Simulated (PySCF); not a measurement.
Geometry (Å), atoms numbered from 1 in this order:
```xyz
18

Si    2.3596   -0.5929    0.0445
C     1.6867    0.8126   -1.0063
Ge   -0.2663    0.8133   -1.1937
C    -1.1146    0.6746    0.5441
C    -1.3177   -0.6834    1.1674
C    -2.4977    0.0934    0.6796
H     1.8326   -1.9092   -0.4355
H     3.8548   -0.6439   -0.0143
H     1.9580   -0.4230    1.4745
H     2.1347    0.7667   -2.0126
H     1.9962    1.7729   -0.5609
H    -0.7012   -0.4236   -2.0127
H    -0.7158    2.0902   -1.9376
H    -0.8675    1.4829    1.2414
H    -1.0135   -1.5700    0.6013
H    -1.1659   -0.7783    2.2462
H    -3.0089   -0.2553   -0.2234
H    -3.1668    0.5382    1.4213
```

Geometry: PBE0-D3(BJ)/def2-SVP; GIAO shifts from PySCF 2.14, gas phase, non-relativistic, averaged over equivalent atoms.

At KT2/pcSseg-1 (193 basis functions, 37 s wall time on 1 thread of an Arm Neoverse V2, shared host):
```tsv
atoms	δ (ppm)
Si1	-68.2
C5/C6	4.9
C4	-2.7
C2	-9.2
Ge3	-91.8
H7/H8/H9	4.16
H12/H13	4.06
H16/H18	0.70
H15/H17	0.25
H10/H11	0.11
H14	-0.21
```

Referencing at the same level of theory: TMS for $^{29}$Si (σref 361.05) and $^{13}$C (σref 183.22) and $^{1}$H (σref 31.18); $^{73}$Ge (σref 1323.40) against GeMe4.

What do these become at PBE0/pcSseg-1?

Results:


```tsv
atoms	δ at PBE0/pcSseg-1	change
Si1	-65.9	+2.3
C5/C6	4.6	-0.3
C4	-4.2	-1.5
C2	-11.2	-2.0
Ge3	-85.2	+6.6
H7/H8/H9	4.09	-0.07
H12/H13	3.95	-0.11
H16/H18	0.69	-0.01
H15/H17	0.27	+0.02
H10/H11	-0.04	-0.15
H14	-0.29	-0.08
```

δ = σ(ref) − σ, references computed at the same level: $^{29}$Si (σref 351.99), $^{13}$C (σref 184.41), $^{1}$H (σref 31.27) vs TMS; GeMe4 for $^{73}$Ge (σref 1330.28).

The largest change is at Ge3 (germanium bonded to 2 C, 2 H). Cost: 193 basis functions, 43 s wall time on 1 thread of an Arm Neoverse V2, shared host. The order of the carbon signals is the same at both levels.

Relativistic effects, spin–orbit coupling among them, are left out; they matter for Ge and for the light atoms bonded to it.
